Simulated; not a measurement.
Basis-set series for `C[S][Ti]([S]C)([S]C)[S]C`. Charge 0, multiplicity 1. The geometry is a stationary point of PBE0-D4/def2-TZVP. It is one conformer, not always the lowest.

| functional | basis | functions | energy (Eh) | HOMO (eV) | LUMO (eV) |
| --- | --- | --- | --- | --- | --- |
| PBE0-D4 | def2-TZVPP | 524 | -2601.21464 | -6.96 | -2.58 |
| PBE0-D4 | def2-QZVPP | 961 | -2601.28791 | -6.98 | -2.60 |
| ωB97M-V | def2-TZVPP | 524 | -2601.89021 | -9.06 | -0.54 |
| ωB97M-V | def2-QZVPP | 961 | -2601.96008 | -9.08 | -0.59 |

Problem. Give the rows for def2-SVP. (Estimate.)

Solution. The program gave:
| functional | basis | functions | energy (Eh) | HOMO (eV) | LUMO (eV) |
| --- | --- | --- | --- | --- | --- |
| PBE0-D4 | def2-SVP | 219 | -2600.37281 | -6.92 | -2.58 |
| ωB97M-V | def2-SVP | 219 | -2601.04148 | -8.97 | -0.49 |

Scalar relativity is left out up to krypton.

Wall-clock times of runs on this molecule (21 atoms): PBE0-D4/def2-TZVPP single point, 2.4 s; PBE0-D4/def2-TZVP relaxation, 25 s. They ran on one NVIDIA H100 GPU, with 4 threads of AMD EPYC 7R13. The hosts and some GPUs were shared, so the times are rough. The program was a development build.
